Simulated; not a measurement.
Values are calculated unless marked as measured or tabulated.
Ba2+, 54 electrons, occupied as [Kr] 4d9.5 5s2 5p6 6p0.5 (fractional occupations, a model configuration).

Level of theory: Dirac Kohn-Sham, PBEsol, spin-unpolarised, spherical densities, finite nucleus; open shells fill j = l - 1/2 first; Fermi nuclear charge, rms radius 4.8378 fm (a radial shooting solver on a logarithmic mesh with Libxc functionals).

Energy parts (eV):
part                      energy
total                 -221323.46
kinetic                236237.05
electron-nucleus      -537286.13
Hartree                 85011.07
exchange-correlation    -5285.46

Orbitals (lengths in bohr, moments of r in powers of bohr; r(max) is where P^2 peaks):
orbital  occ.  eigenvalue (eV)   r(max)      <r^2>  small-component weight
1s1/2       2        -37230.02  0.01643  0.0008890                4.28e-02
2s1/2       2        -5901.144  0.09306    0.01416                9.23e-03
2p1/2       2        -5560.932  0.07108    0.01041                9.27e-03
2p3/2       4        -5179.484  0.07615    0.01168                8.74e-03
3s1/2       2        -1262.207   0.2666    0.09740                2.79e-03
3p1/2       2        -1119.338   0.2532    0.09217                2.73e-03
3p3/2       4        -1045.593   0.2643    0.09991                2.59e-03
3d3/2       4        -794.6740   0.2132    0.08261                2.47e-03
3d5/2       6        -778.9431   0.2164    0.08482                2.43e-03
4s1/2       2        -263.4035   0.6247     0.5102                8.47e-04
4p1/2       2        -211.3430   0.6364     0.5489                7.84e-04
4p3/2       4        -195.8015   0.6605     0.5921                7.38e-04
4d3/2       4        -110.5918   0.6885     0.7216                5.99e-04
4d5/2     5.5        -107.9267   0.6964     0.7393                5.87e-04
5s1/2       2         -49.8448    1.452      2.874                1.88e-04
5p1/2       2         -35.7852    1.591      3.617                1.51e-04
5p3/2       4         -33.4805    1.656      3.920                1.40e-04
5d3/2       0         -15.0610    2.180      7.937                7.21e-05
5d5/2       0         -14.8345    2.207      8.142                7.04e-05
6s1/2       0         -13.6454    3.511      16.52                3.84e-05
6p1/2     0.5         -10.4729    4.152      22.73                2.82e-05
6p3/2       0         -10.1183    4.305      24.17                2.67e-05

The highest occupied level is 6p1/2 at -10.473 eV. The configuration is held as typed, so some empty levels lie below it. Summed over all electrons, <r^2> = 53.18 bohr^2, which gives a Langevin (diamagnetic) susceptibility term of -42.1 x 10^-6 cm^3/mol. The electron density at the nucleus is 3.223e+05 e/bohr^3.

Timing: the run behind this took 0.16 s of wall time on one thread (processor not recorded).
